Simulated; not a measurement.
System: BaCl (charge +1, singlet). SMILES: [Cl][Ba+]
Structure (B3LYP-D3(BJ)/def2-TZVP minimum search):
```
Ba
Cl 1 2.5964
```
Charge +1, spin multiplicity 1.

Wanted: vertical triplet-singlet gap, E(triplet) - E(singlet), in eV. Terms: LANL2DZ with its own core potentials from Na on; UHF or UKS for open shells; six Cartesian d functions in 6-31G* and its kin unless marked 5d; spin-orbit terms left out; def2 sets with scalar-relativistic core potentials past Kr; each state is the SCF solution reached for its charge and spin. Ab initio and DFT rows: single points at B3LYP-D3(BJ) geometries. The spin state of an ion or metal species was assumed, not searched. Levels can end on unlike triplets.

```csv
species,coefficient,"E at B3LYP/6-31G* with LANL2DZ past Ar, Eh","E at wB97M-V/def2-TZVPD, Eh"
"charge 1, triplet",+1,-485.08732,-485.29121
"charge 1, singlet",-1,-485.25018,-485.49488
```

 1 Eh = 27.2114 eV.

Question: Compute it at each level from the table.

Answer: 
- B3LYP/6-31G* with LANL2DZ past Ar: the sum of coefficient times E is 0.16286 Eh, or 4.432 eV. Result: 4.43 eV.
- wB97M-V/def2-TZVPD: the sum of coefficient times E is 0.20367 Eh, or 5.542 eV. Result: 5.54 eV.
